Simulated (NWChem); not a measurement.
```
         SMILES   formula  geometry optimised at
-  ------------  --------  ---------------------
A            BC      CH5B          PBE0/def2-SVP
B  C[S][Be][Br]  CH3BeBrS          PBE0/def2-SVP
C   [CH3][AlH2]     CH5Al          PBE0/def2-SVP
D   C[S][Be][F]   CH3BeFS          PBE0/def2-SVP
```

Rank by lowest singlet excitation energy, lowest first, as NWChem gives it at CAM-B3LYP/def2-SVPD, TDA. Flexible species stand in one conformer each, which need not be the lowest.

B (4.74 eV), D (5.10 eV), C (5.42 eV), A (5.85 eV)
